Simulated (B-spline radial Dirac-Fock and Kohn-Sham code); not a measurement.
**X-ray scattering factor of Fm³⁸⁺**

System: Fm³⁸⁺ in the configuration [Kr] 4d10 4f14 5s2.

Input of the calculation (task.json; shells as n, l, electrons):

```json
{"items": [{
  "Z": 100,
  "q": 38,
  "cfg": [[1, 0, 2], [2, 0, 2], [2, 1, 6], [3, 0, 2], [3, 1, 6], [3, 2, 10], [4, 0, 2], [4, 1, 6], [4, 2, 10], [4, 3, 14], [5, 0, 2]],
  "A": 257,
  "rrms": 5.8852,
  "do": ["scatter"],
  "s": [0.0, 0.05, 0.1, 0.15, 0.2, 0.25, 0.3, 0.35, 0.4, 0.45, 0.5, 0.6, 0.7, 0.8, 0.9, 1.0, 1.1, 1.2, 1.4, 1.6, 1.8, 2.0, 2.5, 3.0, 3.5, 4.0, 5.0, 6.0],
  "pz": [0, 0.1, 0.14, 0.2, 0.29, 0.41, 0.59, 0.84, 1.2, 1.7, 2.4, 3.4, 4.9, 7.0, 9.9, 14.0, 20.0, 29.0, 41.0, 58.0, 83.0],
  "hv_scatter": [5000, 8047.8, 17479.3, 20000, 100000, 200000, 500000, 1000000]
}]}
```

Command: `python xray_run.py task.json out`

The computed values come from a radial atomic solver: configuration-average Dirac-Fock orbitals. f₀ is the Fourier transform of the spherical electron density, S the Waller-Hartree incoherent function, and s = sin θ/λ.

| s (Å⁻¹) | f₀ | S |
| --- | --- | --- |
| 0 | 62.000 | 0.000 |
| 0.05 | 61.922 | 0.066 |
| 0.1 | 61.691 | 0.263 |
| 0.15 | 61.308 | 0.584 |
| 0.2 | 60.778 | 1.021 |
| 0.25 | 60.107 | 1.563 |
| 0.3 | 59.304 | 2.195 |
| 0.35 | 58.377 | 2.904 |
| 0.4 | 57.337 | 3.675 |
| 0.45 | 56.194 | 4.495 |
| 0.5 | 54.961 | 5.350 |
| 0.6 | 52.273 | 7.123 |
| 0.7 | 49.372 | 8.930 |
| 0.8 | 46.353 | 10.731 |
| 0.9 | 43.305 | 12.509 |
| 1 | 40.302 | 14.253 |
| 1.1 | 37.406 | 15.958 |
| 1.2 | 34.661 | 17.614 |
| 1.4 | 29.745 | 20.750 |
| 1.6 | 25.669 | 23.616 |
| 1.8 | 22.415 | 26.225 |
| 2 | 19.884 | 28.631 |
| 2.5 | 15.830 | 34.041 |
| 3 | 13.508 | 38.665 |
| 3.5 | 11.740 | 42.367 |
| 4 | 10.133 | 45.211 |
| 5 | 7.476 | 49.227 |
| 6 | 5.856 | 52.029 |

f₀ starts at the number of electrons, 62, and has fallen to half at s ≈ 1.35 Å⁻¹. The sum of ⟨r²⟩ over the electrons is 4.213 bohr².
